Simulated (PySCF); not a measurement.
CH₆AlClSi, SMILES [CH3][Al]([SiH3])[Cl]. Atoms are numbered in the order given.

```xyz
10

Al    -0.0315    -0.2163     0.3736
Cl     1.8237    -0.6080    -0.5745
C     -0.3900    -1.0651     2.0870
H      0.3925    -1.7842     2.3731
H     -1.3590    -1.5920     2.0717
H     -0.4607    -0.3033     2.8828
Si    -1.5211     1.3062    -0.8304
H     -2.8087     1.5319    -0.0979
H     -1.8547     0.7602    -2.1855
H     -0.8679     2.6400    -1.0304
```
Charge 0, spin multiplicity 1.

The structure is a stationary point at PBE0-D3(BJ)/def2-SVP. The structure was generated by enumeration; whether it is a known compound was not checked.

Two levels are set side by side: PBE/pcSseg-1 (PySCF) and HF/pcSseg-1 (PySCF). GIAO shifts against HCl (³⁵Cl), TMS (²⁹Si), TMS (¹H), TMS (¹³C) at the same level; non-relativistic, no solvent, atoms listed together averaged. Without spin–orbit terms, shifts of atoms bonded to Cl or Br come out too high at both levels. Differences are taken from unrounded values.

```tsv
quantity	HF
δ(³⁵Cl) of Cl2 (ppm)	43.4
δ(¹³C) of C3 (ppm)	-0.4
δ(²⁹Si) of Si7 (ppm)	-114.6
```

**Question.** What does PBE give, and how far is it from HF? (The exact figures need the calculation; the answer reports its results.)

**Answer.** 
```tsv
quantity	PBE	PBE minus HF
δ(³⁵Cl) of Cl2 (ppm)	164.5	121.1
δ(¹³C) of C3 (ppm)	3.2	3.6
δ(²⁹Si) of Si7 (ppm)	-137.5	-22.9
```

Rough cost on one machine, each run with all the roots and properties that it gave: HF against PBE within a factor of 2.
